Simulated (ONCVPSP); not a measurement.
**Cutoff test, Bi (Z = 83), ONCV**

bismuth (Bi), optimised norm-conserving Vanderbilt (ONCV), made with ONCVPSP 4.0.1 (LDA (Perdew-Zunger), scalar-relativistic). Core [Kr] 4d10 4f14, reference 5s2 5p6 5d10 6s2 6p2.5 (charge +0.5). Waves: 5s+6s: rc 1.45 bohr, ncon 3, nbas 6, qcut 8.4 1/bohr, 3 projectors, debl 1.3 Ha; 5p+6p: rc 1.80 bohr, ncon 3, nbas 6, qcut 7 1/bohr, 2 projectors; 5d: rc 1.35 bohr, ncon 5, nbas 8, qcut 8.5 1/bohr, 2 projectors, debl 2.6 Ha. Local part: polynomial inside 1.30 bohr (lpopt 4, dvloc0 2 Ha). Core correction: Teter function, fcfact 2.75, rcfact 1.6.

Task: For each optimised wave give the share of its norm inside rc, the residual kinetic energy above qcut (Ha) and the cutoffs (Ha) for errors of 10, 1, 0.1 and 0.01 mHa per electron.

Result:

```tsv
wave	norm inside rc	residual KE	10 mHa	1 mHa	0.1 mHa	0.01 mHa
5s	0.978	9.7e-06	19.5	25.7	30.1	35.8
6s	0.141	1.4e-05	19.1	26.5	31.4	39.0
s projector 3	0.078	1.4e-05	18.2	26.2	31.5	36.3
5p	0.986	3.7e-06	15.2	18.5	21.4	23.6
6p	0.119	9.7e-07	12.6	16.5	19.7	22.3
5d	0.658	2.3e-04	20.9	25.9	84.5	121.6
d projector 2	0.053	3.8e-05	18.3	23.8	28.9	65.8
```

The occupied waves need 26 Ha and 85 Ha for 1 and 0.1 mHa.

The ONCVPSP run behind this took 4.4 s on one thread (processor not recorded).
